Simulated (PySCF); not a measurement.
Atom-mapped SMILES (the numbers label the heavy atoms): `[CH3:1][CH2:2][CH2:3][AsH2:4]`. Hydrogens are named by the atom that carries them.

Geometry: PBE0-D3(BJ)/def2-SVP; GIAO shifts from PySCF 2.14, gas phase, non-relativistic, averaged over equivalent atoms.

At PBE0/cc-pVTZ (259 basis functions, 25 s wall time on 1 thread of an Arm Neoverse V2, shared host):
```csv
atoms,δ (ppm)
C2,25.6
C3,20.3
C1,15.1
As4,215.4
H(As4),2.97
H(C3),1.71
H(C2),1.61
H(C1),1.06
```

Shifts are taken against calculated references (same method and geometry level): TMS for ¹³C (σ = 187.29 ppm) and ¹H (σ = 31.29 ppm); ⁷⁵As (σ = 1967.08 ppm) against AsH3.

Estimate the result of repeating the calculation with OPBE/pcSseg-2.

## Answers


```tsv
atoms	δ at OPBE/pcSseg-2	change
C2	27.4	+1.8
C3	22.1	+1.8
C1	16.0	+0.9
As4	236.5	+21.1
H(As4)	2.96	-0.01
H(C3)	1.85	+0.14
H(C2)	1.69	+0.08
H(C1)	1.06	+0.00
```

δ = σ(ref) − σ, references computed at the same level: ¹³C (σref 184.41) and ¹H (σref 31.20) vs TMS; ⁷⁵As (σref 1904.63) against AsH3.

The largest change is at As4 (arsenic bonded to C, 2 H). Cost: 297 basis functions, 46 s wall time on 1 thread of an Arm Neoverse V2, shared host. The order of the carbon signals is the same at both levels.

Relativistic effects, spin–orbit coupling among them, are left out; they matter for As and for the light atoms bonded to it.
